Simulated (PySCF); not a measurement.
What settings do to a single point of [Ce(NO2)]2+

The sound run of [Ce(NO2)]2+ (singlet in the valence; each metal's 4f electrons, 1 of them, lie in its core potential, out of spins and levels) uses PySCF 2.14.0, RKS r2SCAN, Ce lcecp-1-SVP with ECP47, O def2-SVP, N def2-SVP; non-relativistic Hamiltonian with scalar-relativistic core potentials where named; density fitting; no spin-orbit coupling, grid (50, 194), threshold 1e-8 Eh and 55 cycles, at the relaxed geometry:

```xyz
4

Ce    0.0000    0.0000   -0.4444
O     1.0438    0.0000    1.6164
O    -1.0438    0.0000    1.6164
N     0.0000    0.0000    2.3506
```

There Ce1 has a Mulliken charge of 2.13 e and the dipole about the centre of mass is 7.32 D. Each run below changes one thing and starts from free metal ions and neutral atoms unless it says otherwise; with 55 cycles, smearing, a level shift and second-order steps follow where DIIS fails, and their cycles count. Energy shifts count from the sound run. On f atoms grids over 110 angular points are at least (60, 302).

| change | outcome | cycles | energy shift (eV) | largest force component (eV/Å) | charge on Ce1 (e) | dipole about the centre of mass (D) |
| --- | --- | --- | --- | --- | --- | --- |
| all coordinates × 0.94 | converged | 10 | 0.69 | 6.42 | 2.07 | 6.49 |
| threshold 1e-06 | converged | 9 | 0.0000 | 0.00 | 2.13 | 7.32 |
| start from the bare core Hamiltonian, limit 88 cycles | converged | 21 | 0.0000 | 0.01 | 2.13 | 7.32 |
| grid (40, 110) | converged | 11 | 0.0460 | 0.07 | 2.13 | 7.33 |

How does the run with this change end: charge changed by +5, spin kept, limit 97 cycles?

outcome refused.

Forces carry noise of the integration grid, about 0.01 to 0.03 eV/Å.

No frequency check is given that shows the relaxed geometry to be a minimum. An lcecp potential fixes the number of 4f electrons, so in runs with it no electron can move into or out of that shell.

Time and hardware: 6 of the runs behind this (PySCF; inputs of 4 atoms) needed 2.7 to 16 s of wall time each (median 4.3 s), on 2 threads of Arm Neoverse V2. The hosts were shared, so the times are rough.
